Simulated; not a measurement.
Species: Os58+. Configuration: [Ar]. Calculated with a radial shooting solver on a logarithmic mesh with Libxc functionals: Dirac Kohn-Sham, XLYP, spin-unpolarised, spherical densities, point nucleus.

Unscreened Slater integrals over Kohn-Sham orbitals (cm^-1). Large and small components are both included. Empty in this configuration: 3d3/2.

integral,value
"F0(3p3/2,3p3/2)",1083800
"F2(3p3/2,3p3/2)",538680
"F0(3p3/2,3p1/2)",1120800
"G2(3p3/2,3p1/2)",539510
"F0(3p3/2,3s1/2)",1085900
"G1(3p3/2,3s1/2)",700740
"F0(3p3/2,2p3/2)",1434400
"F2(3p3/2,2p3/2)",377310
"G0(3p3/2,2p3/2)",151580
"G2(3p3/2,2p3/2)",166590
"F0(3p3/2,3d3/2)",1151900
"F2(3p3/2,3d3/2)",540740
"G1(3p3/2,3d3/2)",543550
"G3(3p3/2,3d3/2)",369860
"F0(3p1/2,3p1/2)",1163800
"F0(3p1/2,3s1/2)",1122800
"G1(3p1/2,3s1/2)",695590
"F0(3p1/2,2p3/2)",1521400
"G2(3p1/2,2p3/2)",165950
"F0(3p1/2,3d3/2)",1199900
"G1(3p1/2,3d3/2)",627250
"F0(3s1/2,3s1/2)",1090400
"F0(3s1/2,2p3/2)",1423600
"G1(3s1/2,2p3/2)",146180
"F0(3s1/2,3d3/2)",1156200
"G2(3s1/2,3d3/2)",440460
"F0(2p3/2,2p3/2)",2907900
"F2(2p3/2,2p3/2)",1384600
"F0(2p3/2,3d3/2)",1599000
"F2(2p3/2,3d3/2)",521950
"G1(2p3/2,3d3/2)",479810
"G3(2p3/2,3d3/2)",277230
"F0(3d3/2,3d3/2)",1270800
"F2(3d3/2,3d3/2)",654870

Time and hardware: the run behind this took 0.07 s on one thread (processor not recorded).
